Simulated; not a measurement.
Ho3+, 64 electrons, occupied as [Kr] 4d10 4f11 5s1 5p6 (not the ground configuration). All-electron calculation, Dirac Kohn-Sham, PBEsol, spin-unpolarised, spherical densities, point nucleus; open shells are shared between the two j in proportion to 2j + 1. Program: a radial shooting solver on a logarithmic mesh with Libxc functionals.

Spin-orbit splittings of the eigenvalues, e(l+1/2) - e(l-1/2), with zeta = 2 splitting/(2l+1) and mean radii in bohr:

shell  occ.  splitting (eV)  zeta (eV)  <r> j=l-1/2  <r> j=l+1/2
2p        6           856.5      571.0      0.07291      0.08008
3p        6           178.9      119.3       0.2192       0.2327
3d       10           39.10      15.64       0.2054       0.2096
4p        6           40.12      26.75       0.5289       0.5601
4d       10           7.273      2.909       0.5907       0.6018
4f       11           1.003     0.2864       0.8048       0.8186
5p        6           5.425      3.617        1.401        1.493
5d        0          0.5022     0.2009        2.082        2.121
6p        0          0.9342     0.6228        3.464        3.630

Time and hardware: the run behind this took 0.25 s (wall time) on one thread (processor not recorded).
